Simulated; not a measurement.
Basis-set extrapolation for C₃H₆ClNSi (`C=C/C(Cl)=N/[SiH3]`) (PBE0-D4/def2-TZVP geometry, frozen core). Multiplicity 1, RHF reference.

```tsv
	def2-TZVPP	def2-QZVPP
HF	-920.052020	-920.081358
MP2 correlation	-0.991006	-1.064249
CCSD(T) correlation	-1.092206	not run
```

Energies in hartree. Use E(X) = E(∞) + A·exp(−7.88·√X) for Hartree–Fock and E(X) = E(∞) + B·X^(−2.97) for correlation, with X = 3 and 4, and add CCSD(T) minus MP2 of the smaller set to the MP2 limit.

Task: What is the CCSD(T) energy at the basis-set limit?

Result: HF limit: -920.081358 + (-0.029338) × 0.13774 = -920.08540. MP2 limit: -1.064249 + (-0.073243) × 0.74074 = -1.11850. Higher-order term: -1.092206 − (-0.991006) = -0.10120. Total: -921.30510 hartree, 422.4 kJ/mol below CCSD(T)/def2-TZVPP.

Wall-clock times of runs on this molecule (12 atoms): PBE0-D4/def2-TZVPP single point, 4.7 s; CCSD(T)/def2-TZVPP single point, 6 min. They ran on 4 threads of Arm Neoverse V1. The hosts were shared, and the program was a development build.
